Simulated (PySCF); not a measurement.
# Two-component Hartree-Fock for Am⁸⁵⁺ (americium, charge +85)

Start: [Ne]. Calculated with PySCF 2.14 in an even-tempered Gaussian basis (16 s from 20 bohr⁻², ratio 2.6; 14 p from 27 bohr⁻², ratio 2.6; 6 d from 27 bohr⁻², ratio 2.8; 3 f from 560 bohr⁻², ratio 2.8): generalised Hartree-Fock with the X2C-1e Hamiltonian and a Gaussian nucleus; spin-orbit coupling (SO) screened by Boettger's factors.

```
spinor shell  electrons  ε, screened SO (eV)  weight of nominal j (screened SO)  rms radius, screened SO (bohr)
       1s1/2          2            -134829.5                              1.000                          0.0145
       2s1/2          2             -32499.1                              1.000                          0.0580
       2p1/2          2             -31776.0                              1.000                          0.0484
       2p3/2          4             -27145.8                              1.000                          0.0578
```

```csv
quantity,screened SO
E (hartree),-19580.54958
M_J,0
⟨J²⟩,0.000
⟨L²⟩,0.113
⟨S²⟩,0.113
```

Breit and QED terms are absent; they matter most for the inner s and p1/2 levels.

Densities and radii are taken from the X2C orbitals without a picture-change correction, which distorts them close to the nucleus.
